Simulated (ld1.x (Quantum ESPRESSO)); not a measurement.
# Am, ultrasoft: configuration errors across variants

```json
{"Element": "Am (Z = 95)", "Generator": "ld1.x (Quantum ESPRESSO) 7.5", "Type": "ultrasoft", "Functional": "PBE", "Relativity": "scalar-relativistic", "Frozen core": "[Xe] 4f14 5d10 5f6", "Valence charge": "11", "Reference configuration": "6s2 6p6 6d1 7s1.5 7p0 (charge +0.5)", "Partial waves": "6s (bound): rcut 1.85, rcutus 2.25 bohr; 7s (bound): rcut 1.85, rcutus 2.25 bohr; 6p (bound): rcut 2.35, rcutus 3.20 bohr; 7p (bound, empty): rcut 2.35, rcutus 3.20 bohr; 6d (bound): rcut 2.80, rcutus 3.35 bohr; 6d channel at -0.05 Ry: rcut 2.80, rcutus 3.35 bohr", "Local potential": "all-electron potential smoothed inside 1.80 bohr (lloc = -1)", "Core correction": "a·sin(br)/r model core, default radius (core density twice the valence density)", "Augmentation charge": "built from norm-conserving waves at rcut, not smoothed further"}
```

All-electron excitation energies from the reference (eV): (1) 6s2 6p6 6d1 7s2 7p0 -2.854; (2) 6s2 6p6 6d1 7s1 7p0 4.178; (3) 6s2 6p6 6d1 7s0 7p0 16.821; (4) 6s2 6p6 6d2 7s1 7p0 -0.444; (5) 6s2 6p6 6d1.5 7s1.5 7p0 -1.664; (6) 6s2 6p6 6d2 7s0 7p0 6.151; (7) 6s2 6p5 6d1 7s2 7p0 27.055.

The overlap operator is not positive definite (basis up to 400 Ry) in “base”, “type PAW; local potential all-electron potential smoothed inside 2.60 bohr (lloc = -1); augmentation BESSEL, radius 1.60 bohr”, “wave 6d channel at -0.05 Ry: rcut 2.80, rcutus 3.35 bohr becomes 6d channel at -0.24 Ry: rcut 2.80, rcutus 3.35 bohr”, “waves 6p (bound): rcut 2.35, rcutus 2.84 bohr; 7p (bound): rcut 2.35, rcutus 2.84 bohr”. Such files are unfit for use, however small their errors in these radial tests.

Tests that are not counted but printed errors over 1 eV. “type PAW; local potential all-electron potential smoothed inside 2.60 bohr (lloc = -1); augmentation BESSEL, radius 1.60 bohr”: 6s2 6p5 6d1 7s2 7p0 (solver errors, printed error -583 eV).

2 further variants failed, have other tests or too few solved ones, and are left out.

The file “base” misses its own reference levels by 1.2 eV. The file “wave 6d channel at -0.05 Ry: rcut 2.80, rcutus 3.35 bohr becomes 6d channel at -0.24 Ry: rcut 2.80, rcutus 3.35 bohr” misses its own reference levels by 1.2 eV. The file “waves 6p (bound): rcut 2.35, rcutus 2.84 bohr; 7p (bound): rcut 2.35, rcutus 2.84 bohr” misses its own reference levels by 1.2 eV.

Errors AE − PS in meV (a dash: test not solved or not reliable):

```csv
change,(1),(2),(3),(4),(5),(6),(7),bound ghosts
base,-296,+405,+1621,+766,+267,+1663,-2209,not determined (overlap not positive)
"type PAW; local potential all-electron potential smoothed inside 2.60 bohr (lloc = -1); augmentation BESSEL, radius 1.60 bohr",+0.1,-5.0,-41,-11,-4.7,-7.5,–,not determined (overlap not positive)
"wave 6d channel at -0.05 Ry: rcut 2.80, rcutus 3.35 bohr becomes 6d channel at -0.24 Ry: rcut 2.80, rcutus 3.35 bohr",-296,+406,+1621,+766,+267,+1663,-2211,not determined (overlap not positive)
"waves 6p (bound): rcut 2.35, rcutus 2.84 bohr; 7p (bound): rcut 2.35, rcutus 2.84 bohr",-296,+406,+1626,+763,+264,+1661,-2099,not determined (overlap not positive)
```

Problem. Give the same row for: waves 6s (bound): rcut 1.70, rcutus 1.80 bohr; 7s (bound): rcut 1.70, rcutus 1.80 bohr.

Solution. -357, +485, +2045, +868, +279, +2099, –; bound ghosts: not determined (overlap not positive). Its overlap operator is not positive definite in a basis up to 400 Ry (lowest eigenvalue p -0.44), so the file is unfit for use: the generalised eigenproblem breaks down once the basis is large enough, and its test numbers describe a broken file.

Time and hardware: 5 timed runs behind this took 2.6 to 3.3 s of wall time each (median 2.7 s), on one thread (processor not recorded).
